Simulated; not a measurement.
Reaction (atomization): `BCB(N)[SiH3]` → 2 B• + C• + 9 H• + N• + Si•

Isolated molecules relaxed with PBE0-D4/def2-TZVP; ΔE leaves out vibrations. CCSD(T)/CBS is the MP2 limit (def2-TZVPP, def2-QZVPP) plus CCSD(T) − MP2 in def2-TZVPP, frozen cores. This one scheme is used for every species, atoms too. DFT in def2-TZVPP. B3LYP here is the variant with VWN-RPA as its local correlation; programs differ in this. HSE06 is defined as in plane-wave codes. Open shells (•) are unrestricted, without spin–orbit coupling. Spin–orbit coupling would lower the free atoms: a little for B, C, Si. Each species was taken in one conformer, which may not be the lowest.

| level | ΔE (eV) | difference from CCSD(T)/CBS |
| --- | --- | --- |
| PBE0-D4 | 51.67 | 0.33 |
| HSE06-D4 | 51.70 | 0.36 |
| ωB97X-V | 51.79 | 0.45 |
| ωB97M-V | 51.79 | 0.45 |
| PBE-QIDH | 51.27 | -0.07 |
| PBE | 51.88 | 0.54 |
| BLYP | 50.86 | -0.48 |
| r2SCAN | 51.66 | 0.32 |
| PBE0 | 51.43 | 0.09 |
| B3LYP | 51.37 | 0.03 |
| r2SCANh | 51.46 | 0.12 |
| HF/def2-SVP | 39.60 | -11.74 |
| MP2/def2-TZVPP | 50.52 | -0.82 |
| CCSD(T)/def2-TZVPP | 50.18 | -1.16 |
| MP2/def2-QZVPP | 51.21 | -0.13 |
| MP2/CBS(def2) | 51.68 | 0.34 |
| CCSD(T)/CBS | 51.34 | 0 |

Largest T1 diagnostic among the species: 0.014.

Leaving LDA and LC-ωPBE aside and taking each functional with its dispersion term where it has one, the values, not all of them listed here, spread over 1.29 eV, from BHLYP-D4 to PBE-D4. LDA lies +6.03 eV from PBE without D4, its usual overbinding. From PBE to PBE0 (25 % exact exchange), in def2-TZVPP and without D4, ΔE moves by −0.45 eV: exact exchange takes away binding that semilocal exchange gives to molecules. In def2-TZVPP, CCSD(T) changes the Hartree–Fock value by +11.01 eV (the triples alone add +0.57 eV) and MP2 changes it by +11.35 eV; breaking electron pairs costs correlation energy, which Hartree–Fock lacks.

For atomizations the MP2-based limit and the directly extrapolated one differ by several kJ/mol either way, and by 10 to 25 for some Ge, Se and Sn compounds, so smaller differences from it don't rank the levels.

Wall times of runs on species here (14 atoms): PBE-D4/def2-TZVPP single point, 1.9 s; PBE0-D4/def2-TZVPP single point, 2.4 s; CCSD(T)/def2-SVP single point, 4.1 s; wB97M-V/def2-TZVPP single point, 8 s; PBE0-D4/def2-TZVP relaxation, 70 s; PBE0-D4/def2-TZVP vibrational analysis, 2.3 min. They ran on 4 threads of Intel Xeon Platinum 8581C. The hosts were shared with other jobs. The program was a development build.
